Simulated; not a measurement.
Question: Cm LXXV, 22 electrons, occupied as [Ar] 3d4 (the NIST ground configuration). Calculated with a radial shooting solver on a logarithmic mesh with Libxc functionals: scalar-relativistic Kohn-Sham, SCAN, spin-polarised, spherical densities, finite nucleus; open shells are filled with parallel spins first (spin-orbit coupling, left out, can overturn this in heavy ions); meta-GGA in the generalised Kohn-Sham scheme; Fermi nuclear charge, rms radius 5.8153 fm. Some entries of the table are withheld. Estimate them.

| orbital | occ. | eigenvalue (eV) | r(max) (bohr) | <1/r> (bohr^-1) |
|---|---|---|---|---|
| 1s up | 1 | -134831.0 | 0.007508 | 132.6 |
| 1s down | 1 | -134830.0 | 0.007508 | 132.6 |
| 2s up | 1 | -30395.97 | 0.04506 | 31.47 |
| 2s down | 1 | -30362.14 | 0.04504 | 31.51 |
| 2p up | 3 | (1) | 0.03896 | 25.65 |
| 2p down | 3 | (2) | 0.03893 | 25.67 |
| 3s up | 1 | -11591.11 | 0.1251 | 12.09 |
| 3s down | 1 | -11546.31 | 0.1252 | 12.05 |
| 3p up | 3 | -10325.29 | 0.1276 | 10.48 |
| 3p down | 3 | -10282.20 | 0.1278 | 10.44 |
| 3d up | 4 | -9428.824 | 0.1032 | 9.667 |

Answer: 
(1) 2p up eigenvalue (eV): -25942.71
(2) 2p down eigenvalue (eV): -25912.75

Time and hardware: the calculation behind this took 0.12 s of wall time on one thread (processor not recorded).
